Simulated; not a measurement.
Effect of the nuclear size on neutral oganesson, [Rn] 5f14 6d10 7s2 7p6. Calculated with a radial shooting solver on a logarithmic mesh with Libxc functionals: Dirac Kohn-Sham, LDA (Slater exchange, Perdew-Wang correlation), spin-unpolarised, spherical densities, finite nucleus; Fermi nuclear charge, rms radius 6.14 fm. The rms radius is varied about that value; shifts are against it.

rms radius (fm)  total energy shift (eV)  density at nucleus (e/bohr^3)  1s1/2 shift (meV)  2s1/2 shift (meV)  6s1/2 shift (meV)  6p1/2 shift (meV)  7s1/2 shift (meV)  7p1/2 shift (meV)  7p3/2 shift (meV)
5.0738                             -1640                      7.444e+07            -562000            -130000               -754               -146               -131              -17.5               4.99
5.5646                              -879                      6.742e+07            -301000             -69400               -404              -78.4              -70.3              -9.40               2.68
6.1352                                 0                      6.072e+07              0.000              0.000              0.000              0.000              0.000              0.000              0.000
6.3622                               348                       5.84e+07             119000              27400                160               31.2               27.8               3.74              -1.07
7.6076                              2240                      4.819e+07             771000             176000               1030                202                178               24.2              -6.90

Slopes of the eigenvalues against <r^2> in GHz/fm^2, as finite differences over the two radii next to the reference (eigenvalue slopes, not the field-shift constants of lines): 1s1/2 1.07e+07, 2s1/2 2460000, 6s1/2 14300, 6p1/2 2780, 7s1/2 2490, 7p1/2 334, 7p3/2 -95.3.

Run times: 5 timed runs behind this took 0.17 to 0.18 s of wall time each (median 0.17 s), on one thread (processor not recorded).
